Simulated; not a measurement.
No61+, 41 electrons, occupied as [Kr] 4d5.

Method: Dirac Kohn-Sham, exchange-only PBE, spin-unpolarised, spherical densities, finite nucleus; open shells fill j = l - 1/2 first; Fermi nuclear charge, rms radius 5.9 fm (estimated from 0.836 A^(1/3) + 0.57 fm); computed with a radial shooting solver on a logarithmic mesh with Libxc functionals.

Energy parts (eV):
| part | energy |
|---|---|
| total | -918589.01 |
| kinetic | 1223771.24 |
| electron-nucleus | -2297826.97 |
| Hartree | 167243.69 |
| exchange | -11776.97 |

Orbitals (lengths in bohr, moments of r in powers of bohr; r(max) is where P^2 peaks):
| orbital | occ. | eigenvalue (eV) | r(max) |
|---|---|---|---|
| 1s1/2 | 2 | -153002.5 | 0.006636 |
| 2s1/2 | 2 | -32600.93 | 0.04113 |
| 2p1/2 | 2 | -31719.07 | 0.02830 |
| 2p3/2 | 4 | -25227.52 | 0.03863 |
| 3s1/2 | 2 | -10992.75 | 0.1164 |
| 3p1/2 | 2 | -10589.57 | 0.1069 |
| 3p3/2 | 4 | -9014.551 | 0.1266 |
| 3d3/2 | 4 | -8398.932 | 0.09643 |
| 3d5/2 | 6 | -8098.523 | 0.1015 |
| 4s1/2 | 2 | -5090.569 | 0.2484 |
| 4p1/2 | 2 | -4906.585 | 0.2423 |
| 4p3/2 | 4 | -4382.922 | 0.2738 |
| 4d3/2 | 4 | -4106.676 | 0.2569 |
| 4d5/2 | 1 | -4005.725 | 0.2649 |
| 5s1/2 | 0 | -2914.242 | 0.4460 |
| 5p1/2 | 0 | -2824.384 | 0.4447 |
| 5p3/2 | 0 | -2595.764 | 0.4881 |

The highest occupied level is 4d5/2 at -4005.7 eV. For comparison, the ionisation energy in NIST's Atomic Spectra Database is 4045 eV (theoretical). In exact Kohn-Sham theory the highest level is minus the ionisation energy, but local and semilocal functionals leave it too shallow, through self-interaction and a potential that decays too fast; potentials with the right tail come closer.

Beside tabulated values, note that spin-unpolarised runs miss the spin-polarisation part of the exchange energy of open shells.

Run time: the run behind this took 0.11 s of wall time on one thread (processor not recorded).
